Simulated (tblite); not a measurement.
C6H8F2O.
Z-matrix (Å and degrees, GFN2-xTB geometry), rows numbered from 1:
```
F 
C   1  1.3568
F   2  1.3569  1  106.16
C   2  1.5070  1  111.06  3   120.83
C   4  1.5355  2  118.36  1   -59.17
O   5  1.4296  4  100.13  2  -179.85
C   6  1.4172  5  101.82  4    -0.13
C   7  1.5410  6  103.47  5    45.16
C   7  1.5408  6  103.55  5   -44.94
H   2  1.1020  1  107.64  3  -114.98
H   5  1.0933  4  113.06  2   -62.35
H   5  1.0933  4  113.01  2    62.75
H   7  1.0837  6  110.77  5  -179.88
H   8  1.0851  4  113.86  2   -52.01
H   8  1.0872  4  117.16  2    80.29
H   9  1.0870  4  117.18  2   -80.31
H   9  1.0850  4  113.92  2    52.03
```

Method: GFN2-xTB as coded in tblite; computed harmonic values from a numerical Hessian at the method's own geometry, unscaled. Against measured fundamentals such values can be off by several per cent, at times by over 20. One conformer, not necessarily the lowest.

Harmonic wavenumbers (cm⁻¹): 46.7, 142.8, 175.8, 332.8, 343.3, 433.0, 502.9, 503.3, 530.9, 639.2, 767.5, 881.2, 886.9, 949.7, 953.7, 970.8, 987.4, 1004.7, 1008.9, 1017.7, 1026.8, 1062.9, 1089.9, 1102.6, 1155.3, 1174.1, 1175.9, 1199.2, 1204.7, 1224.0, 1258.1, 1263.6, 1286.9, 1331.6, 1459.1, 1476.0, 1497.5, 2881.3, 2946.3, 2967.4, 3027.8, 3030.0, 3042.3, 3046.9, 3052.6.

A = 3218, B = 1237, C = 1203 MHz; mass 134.054 u (most abundant isotopes); point group Cs, symmetry number 1.

What is the zero-point energy?

½Σν̃ = 29031 cm⁻¹ = 347.29 kJ/mol.

Give the ideal-gas entropy at 298.15 K and 1 bar in the rigid-rotor, harmonic-oscillator model (classical rotation).

Translation 169.94, rotation 119.65, vibration 73.59: S = 363.2 J/(mol K).

And Cp and H(298.15 K) − H(0)?

Cp = 128.93 J/(mol K), of which vibrations give 95.68 (their classical limit is 45 R = 374.2); H(298.15 K) − H(0) = 22.18 kJ/mol without the zero-point energy, 12.26 from vibrations.

Blend soft modes into free rotors: weight 1/[1 + (100 cm⁻¹/ν̃)⁴] for the oscillator and the rest for a rotor with moment μB/(μ + B), μ = h/(8π²ν), B = 10⁻⁴⁴ kg m². What vibrational entropy results?

68.04 J/(mol K) in place of 73.59, which changes −T·S at 298.15 K by +1.66 kJ/mol.

How do the functions run with temperature in this model?

```
 T (K)  S (J/(mol K))  Cp (J/(mol K))  H − H(0) (kJ/mol)  G − H(0) (kJ/mol)  ln q(vib)
    50          237.7            44.3               1.90              -9.98       0.33
   100          272.2            56.9               4.43             -22.79       0.95
373.15          395.7           161.9              33.10            -114.56       5.20
   500          450.1           210.1              56.82            -168.23       7.57
   750          548.4           273.5             117.99            -293.33      12.52
  1000          632.8           311.8             191.51            -441.26      17.40
```

q(vib) and H(0) count from the zero-point level.

Hindered rotation and anharmonicity are outside this model. Other conformers, if any are populated, would add a mixing term that is left out.

On Arm Neoverse N1, one thread, shared host, this took 0.83 s wall. This covers the Hessian and the dipole derivatives.
